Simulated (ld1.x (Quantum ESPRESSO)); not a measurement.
Pseudopotential generation for Te: RRKJ, PBE, scalar-relativistic.

```
Element                 : Te
Generator               : ld1.x (Quantum ESPRESSO) 7.5
Type                    : norm-conserving RRKJ (Kleinman–Bylander form)
Functional              : PBE
Relativity              : scalar-relativistic
Frozen core             : [Kr]
Valence charge          : 16
Reference configuration : 4d10 5s2 5p4
Partial waves           : 5s (bound): rc 1.35 bohr; 4d (bound): rc 0.85 bohr; 5p (bound): rc 1.85 bohr
Local potential         : the p channel
Core correction         : a·sin(br)/r model core inside 0.45 bohr
```

All-electron outer shells of the reference configuration (PBE, scalar-relativistic, ld1.x):

| shell | level (eV) | outermost node (bohr) | outermost maximum (bohr) |
| --- | --- | --- | --- |
| 4s | -164.39 | 0.38 | 0.70 |
| 4p | -114.41 | 0.38 | 0.74 |
| 4d | -41.65 | 0.36 | 0.81 |
| 5s | -15.11 | 0.91 | 1.80 |
| 5p | -5.95 | 1.00 | 2.17 |

(1) Is a potential produced?

Results:

(1) No. ld1.x (Quantum ESPRESSO) 7.5 stopped with "compute_chi: n is too large": the Bessel-function wave could not be built (negative determinant in compute_phi), and the routine for χ then failed on it.

Cost: the calculation behind this lasted 0.11 s of wall time on one thread (processor not recorded).
